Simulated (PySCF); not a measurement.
**Indirect couplings**

Geometry:
```json
{"atom": "B1", "x (Å)": "-0.026", "y (Å)": "-0.044", "z (Å)": "-1.921"}
{"atom": "C2", "x (Å)": "-0.011", "y (Å)": "0.014", "z (Å)": "-0.336"}
{"atom": "N3", "x (Å)": "-0.121", "y (Å)": "1.082", "z (Å)": "0.486"}
{"atom": "C4", "x (Å)": "-0.274", "y (Å)": "2.446", "z (Å)": "0.029"}
{"atom": "C5", "x (Å)": "-0.059", "y (Å)": "0.693", "z (Å)": "1.809"}
{"atom": "C6", "x (Å)": "0.094", "y (Å)": "-0.657", "z (Å)": "1.810"}
{"atom": "N7", "x (Å)": "0.119", "y (Å)": "-1.050", "z (Å)": "0.490"}
{"atom": "C8", "x (Å)": "0.265", "y (Å)": "-2.402", "z (Å)": "0.007"}
{"atom": "H9", "x (Å)": "-1.180", "y (Å)": "2.545", "z (Å)": "-0.582"}
{"atom": "H10", "x (Å)": "-0.345", "y (Å)": "3.105", "z (Å)": "0.903"}
{"atom": "H11", "x (Å)": "0.587", "y (Å)": "2.742", "z (Å)": "-0.585"}
{"atom": "H12", "x (Å)": "-0.130", "y (Å)": "1.400", "z (Å)": "2.630"}
{"atom": "H13", "x (Å)": "0.185", "y (Å)": "-1.361", "z (Å)": "2.632"}
{"atom": "H14", "x (Å)": "1.163", "y (Å)": "-2.479", "z (Å)": "-0.622"}
{"atom": "H15", "x (Å)": "0.347", "y (Å)": "-3.084", "z (Å)": "0.862"}
{"atom": "H16", "x (Å)": "-0.601", "y (Å)": "-2.674", "z (Å)": "-0.611"}
{"atom": "H17", "x (Å)": "1.040", "y (Å)": "-0.558", "z (Å)": "-2.275"}
{"atom": "H18", "x (Å)": "-0.168", "y (Å)": "1.076", "z (Å)": "-2.395"}
{"atom": "H19", "x (Å)": "-0.947", "y (Å)": "-0.801", "z (Å)": "-2.246"}
```

Couplings: B3LYP/pcJ-1 (spin–dipole term only in couplings to heteroatoms) in PySCF, geometry PBE0-D3(BJ)/def2-SVP; gas phase, one conformer, non-relativistic. Couplings are averaged over pairs made equivalent by symmetry, fast rotation or ring inversion, so a value needn't be that of the named pair in this geometry, while other rotamers aren't included; one pair stands for each set, and the list holds a selection of those of at least 0.8 Hz over up to four bonds.

Isotopes: $^{13}$C, $^{1}$H, $^{11}$B, $^{15}$N.

| pair | bonds | J (Hz) |
| --- | --- | --- |
| B1, C2 | 1 | 51.8 |
| B1, H17 | 1 | ? |
| C2, N3 | 1 | -9.5 |
| N3, C4 | 1 | -14.4 |
| N3, C5 | 1 | -12.7 |
| C4, H9 | 1 | 147.2 |
| C5, C6 | 1 | ? |
| C5, H12 | 1 | 203.1 |
| C2, C4 | 2 | 5.8 |
| C2, H17 | 2 | -4.7 |
| N3, C6 | 2 | ? |
| C4, C5 | 2 | 2.8 |
| C5, H13 | 2 | ? |
| H9, H10 | 2 | -14.2 |
| H17, H18 | 2 | -16.7 |
| B1, C4 | 3 | ? |
| B1, C5 | 3 | 1.1 |
| C2, H9 | 3 | 3.9 |
| C2, H12 | 3 | 3.0 |
| N3, C8 | 3 | -1.2 |
| N3, H13 | 3 | ? |
| N3, H17 | 3 | -3.1 |
| C4, C6 | 3 | ? |
| C4, H12 | 3 | ? |
| H12, H13 | 3 | 2.5 |
| C4, H17 | 4 | 1.2 |

Estimate the withheld couplings, with signs.

Results:


- $^{1}J$(B1,H17) = 98.4 Hz (mean over equivalent pairs that range from 96.4 to 102.3 Hz in this conformer)
- $^{1}J$(C5,C6) = 82.9 Hz (bond length 1.359 Å)
- $^{2}J$(N3,C6) = -3.6 Hz (angle at C5 107°)
- $^{2}J$(C5,H13) = 12.2 Hz (angle at C6 131°)
- $^{3}J$(B1,C4) = 2.1 Hz (dihedral angle 0°)
- $^{3}J$(N3,H13) = -4.6 Hz (dihedral angle 180°)
- $^{3}J$(C4,C6) = 2.5 Hz (dihedral angle 180°)
- $^{3}J$(C4,H12) = 2.2 Hz (dihedral angle 1°)

The B3LYP/pcJ-1 indirect spin-spin coupling run behind this (19 atoms in its input) needed 3.6 min on one thread of AMD EPYC, with a peak memory of 1.5 GiB. The host was shared, so the time is rough.
